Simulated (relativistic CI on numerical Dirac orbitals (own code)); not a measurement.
Energy levels of Ac27+

These numbers are calculated, not measured: Dirac-Coulomb-Breit CI, separate exchange-only KLI orbitals for each configuration, model QED, unscaled Slater integrals (own radial code, finite nucleus).

Configuration list (outside the closed core [Kr] 4d10): 4f14.5s2, 4f14.5s.5p, 4f14.5s.5d, 4f13.5s2.5p, 4f14.5s.5f, 4f14.5p.5d, 4f14.5s.5g, 4f13.5s2.5d, 4f14.5s.6s, 4f14.5s.6p, 4f14.5p.5g, 4f14.5d.5f, 4f13.5s2.5f, 4f13.5s2.6s, 4f14.5s.6d, 4f13.5s2.6p, 4f14.5p2, 4f13.5p3, 4f13.5p2.5d, 4f14.5d2, 4f13.5p.5d2, 4f13.5d3, 4f14.5f2, 4f13.5p.5f2, 4f13.5d.5f2, 4f14.5p.5f, 4f13.5p2.5f, 4f13.5p.5d.5f, 4f14.5g2, 4f13.5p.5g2, 4f13.5d.5g2, 4f14.5d.5g, 4f13.5p.5d.5g, 4f13.5d2.5g. Double excitations out of closed p, d and f shells are left out; levels of such configurations are missing from the list, as are those of other unlisted configurations, and high levels can miss mixing partners. These lack a partner that the ground configuration has and come out too high: 4f13.5s2.6s, 4f13.5s2.6p, 4f13.5s2.5f.

```
No.  Configuration  Term  J  E (cm⁻¹)    %  Next component (%)  Lifetime (s)
  1       4f14.5s2    1S  0         0   99       1 4f14.5p2 1S              
  2     4f14.5s.5p   3P°  0    437154  100                                  
  3     4f14.5s.5p   3P°  1    473115   77              23 1P°      7.95e-11
  4     4f14.5s.5p   3P°  2    899472  100                          1.12e-06
  5     4f14.5s.5p   1P°  1    982372   76              23 3P°      2.43e-12
  6       4f14.5p2    3P  0    998041   71               29 1S      1.15e-11
  7    4f13.5s2.5p    3D  3   1317074   58               27 3F      1.33e-07
  8    4f13.5s2.5p    3G  4   1321121   43               33 1G      5.42e-01
  9    4f13.5s2.5p    3G  3   1389786   76               17 1F      3.19e-06
 10    4f13.5s2.5p    3F  2   1399403   42               33 1D      7.39e-09
 11       4f14.5p2    3P  1   1424894  100                          3.10e-12
 12       4f14.5p2    1D  2   1432698   63               33 3P      5.25e-12
 13     4f14.5s.5d    3D  1   1706725  100                          1.49e-12
 14     4f14.5s.5d    3D  2   1720628   79               18 1D      1.44e-12
 15    4f13.5s2.5p    3G  5   1776950   99                          1.03e-06
 16    4f13.5s2.5p    1D  2   1779380   48               45 3D      6.70e-11
 17     4f14.5s.5d    3D  3   1786658   42   25 4f13.5s2.5p 1F      7.87e-12
 18     4f14.5s.5d    3D  3   1795851   57   19 4f13.5s2.5p 1F      5.72e-12
 19    4f13.5s2.5p    3F  4   1800508   72               25 1G      9.55e-07
 20     4f14.5s.5d    1D  2   1812658   52      20 4f14.5p2 3P      4.35e-12
 21    4f13.5s2.5p    3D  1   1840389   99                          4.10e-10
 22    4f13.5s2.5p    3G  4   1854848   53               41 1G      9.98e-07
 23    4f13.5s2.5p    3F  2   1864236   57               27 3D      8.90e-10
 24    4f13.5s2.5p    3F  3   1871352   49               26 1F      1.30e-08
 25       4f14.5p2    3P  2   1921831   43               34 1D      1.39e-12
 26       4f14.5p2    1S  0   1940885   70               29 3P      1.92e-12
 27     4f14.5p.5d   3F°  2   2175416   76              19 1D°      1.77e-11
 28     4f14.5p.5d   3D°  1   2252160   54              27 1P°      1.14e-12
 29     4f14.5p.5d   3F°  3   2301100   56              23 1F°      4.74e-12
 30     4f14.5p.5d   3P°  2   2302105   47              33 3D°      3.13e-12
 31    4f13.5s2.5d   3P°  2   2581255   69              24 3D°      1.46e-12
 32    4f13.5s2.5d   3H°  5   2593141   51              40 1H°      1.44e-12
 33    4f13.5s2.5d   3F°  3   2603951   42              41 3D°      1.42e-12
 34    4f13.5s2.5d   3G°  4   2609682   43              27 3F°      1.42e-12
 35     4f14.5p.5d   3F°  3   2658784   34              31 1F°      1.80e-12
 36    4f13.5s2.5d   3P°  1   2661560   61              37 3D°      1.75e-12
 37     4f14.5p.5d   3D°  2   2662021   45              33 1D°      1.26e-12
 38    4f13.5s2.5d   3H°  4   2663690   85               9 1G°      1.45e-12
 39    4f13.5s2.5d   3F°  2   2672072   61              17 3D°      1.51e-12
 40    4f13.5s2.5d   3H°  6   2674149   99   1 4f13.5p2.5d 3H°      3.17e-12
 41    4f13.5s2.5d   1D°  2   2679331   76              15 3P°      2.81e-12
 42     4f14.5p.5d   3P°  0   2679848  100                          1.17e-12
 43    4f13.5s2.5d   3G°  3   2685173   70              15 3D°      1.50e-12
 44     4f14.5p.5d   3P°  1   2686465   64              33 3D°      1.12e-12
 45    4f13.5s2.5d   3F°  4   2692561   53              34 1G°      3.39e-12
 46    4f13.5s2.5d   1F°  3   2694156   59              35 3D°      2.78e-12
 47    4f13.5s2.5d   3G°  5   2696569   82              18 1H°      3.11e-12
 48     4f14.5p.5d   3F°  4   2699224   73   17 4f14.5s.5f 3F°      2.00e-11
 49    4f13.5s2.5d   1P°  1   2706553   86               8 3P°      5.33e-13
 50    4f13.5s2.5d   3P°  0   2730033   99   1 4f13.5p2.5d 3P°      3.22e-12
 51     4f14.5s.5f   3F°  2   2746659   37   31 4f14.5p.5d 3P°      1.75e-12
 52    4f13.5s2.5d   3D°  1   2748482   57              30 3P°      1.97e-12
 53     4f14.5p.5d   3D°  3   2748485   52   37 4f14.5s.5f 1F°      1.92e-12
 54    4f13.5s2.5d   3H°  5   2751831   48              42 1H°      3.17e-12
 55     4f14.5s.5f   3F°  2   2753036   42   18 4f14.5p.5d 3P°      1.80e-12
 56    4f13.5s2.5d   3D°  2   2759107   38              30 3F°      2.58e-12
 57     4f14.5s.5f   3F°  3   2761177   64  13 4f13.5s2.5d 3F°      1.65e-12
 58    4f13.5s2.5d   3F°  3   2768498   34   28 4f14.5s.5f 3F°      2.26e-12
 59    4f13.5s2.5d   3G°  4   2769129   53              31 1G°      3.08e-12
 60     4f14.5s.5f   3F°  4   2783965   79   20 4f14.5p.5d 3F°      1.32e-12
 61  4f13.5p3(2P°)    3G  5   2810074   51               26 5F              
 62  4f13.5p3(2P°)    3D  2   2814756   33               26 1D              
 63     4f14.5p.5d   1P°  1   2819251   70              17 3P°      1.67e-12
 64  4f13.5p3(4S°)    3F  3   2822147   37               26 3D              
 65  4f13.5p3(2P°)    3F  4   2832529   49               18 5F              
 66     4f14.5s.5f   1F°  3   2861937   45   39 4f14.5p.5d 1F°      9.56e-13
 67  4f13.5p3(2P°)    3D  1   2877397   59               25 5F              
 68  4f13.5p3(2P°)    3G  4   2891922   26               23 1G              
 69  4f13.5p3(2P°)    3F  2   2899666   50               21 5F              
 70  4f13.5p3(2P°)    3F  3   2907142   34               29 3G
```

Energies count from the lowest computed level; ° marks odd parity; lifetimes are radiative, by E1, M1, E2, M2, E3 decay to levels of this space only; some are left blank where a channel outside the calculation adds to the decay or the decay crosses a small, uncertain gap. Percentages are summed over parent terms; the parents shown are those of the largest component, closed shells are left out there.

The mean weight of the leading LS term, summed over parents, in these 70 levels is 62 %, and that of the leading jj configuration (from the same eigenvectors) 89 %, so jj coupling describes them better and the LS labels are nominal.

At this charge energies of transitions that change n are usually good to better than 1 %, and those within a shell (Δn = 0) to a few per cent.

LS names give the leading component of a level, which can be under half, so a name can repeat, a term be missing and a line seem to break the LS rules.

Timing: the run behind this took 15 s (wall time) on one thread of Intel Xeon Platinum 8375C (Ice Lake). The host was shared, so the time is rough.
